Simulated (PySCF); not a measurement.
# Dipole polarisabilities along the noble gases, charge +2

Calculated with PySCF 2.14 for the ground configurations, without spin-orbit coupling: coupled response for Hartree-Fock and DFT. Mean α in bohr³, C₆ of like pairs in atomic units.

```
                                                                                                         species   α UHF   α PBE  C₆ UHF  C₆ PBE
         Ne²⁺ [He] 2s2 2p4 (aug-cc-pCVTZ-DK with one added diffuse shell each of s, p, d, f type, spin-free X2C)  0.8313  0.8743   1.038   1.115
         Ar²⁺ [Ne] 3s2 3p4 (aug-cc-pCVTZ-DK with one added diffuse shell each of s, p, d, f type, spin-free X2C)   4.775   4.816   16.76   16.94
  Xe²⁺ [Kr] 4d10 5s2 5p4 (aug-cc-pwCVTZ-DK3 with one added diffuse shell each of s, p, d, f type, spin-free X2C)   12.80   12.87   92.57   92.86
Rn²⁺ [Xe] 4f14 5d10 6s2 6p4 (aug-cc-pwCVTZ-DK3 with one added diffuse shell each of s, d, f type, spin-free X2C)   15.20     n/a   130.6     n/a
```
